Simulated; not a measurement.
All-electron atom: Fe+ in [Ar] 3d6 4s1 (the NIST ground configuration).

Method: non-relativistic Kohn-Sham, LDA (Slater exchange, Perdew-Wang correlation), spin-unpolarised, spherical densities, point nucleus; computed with a radial shooting solver on a logarithmic mesh with Libxc functionals.

Energy parts (hartree):
| part | energy |
|---|---|
| total | -1260.75803 |
| kinetic | 1259.24478 |
| electron-nucleus | -2994.69344 |
| Hartree | 527.34396 |
| exchange-correlation | -52.65333 |

Orbitals (lengths in bohr, moments of r in powers of bohr):
orbital	occ.	eigenvalue (hartree)	<r>
1s	2	-254.5419	0.05924
2s	2	-29.87459	0.2707
2p	6	-25.86210	0.2370
3s	2	-3.67476	0.8216
3p	6	-2.50190	0.8626
3d	6	-0.60609	1.106
4s	1	-0.45766	2.715

The highest occupied level is 4s at -12.454 eV. Virial ratio -V/T = 2.00120. Summed over all electrons, <r^2> = 25.56 bohr^2, which gives a Langevin (diamagnetic) susceptibility term of -20.2 x 10^-6 cm^3/mol. For comparison, the ionisation energy in NIST's Atomic Spectra Database is 16.199 eV (measured). In exact Kohn-Sham theory the highest level is minus the ionisation energy, but local and semilocal functionals leave it too shallow, through self-interaction and a potential that decays too fast; potentials with the right tail come closer. The electron density at the nucleus is 1.186e+04 e/bohr^3. The density falls to 0.001 e/bohr^3 at r = 3.88 bohr.

Beside tabulated values, note that spin-unpolarised runs miss the spin-polarisation part of the exchange energy of open shells.

Timing: the run behind this took 0.08 s on one thread (processor not recorded).
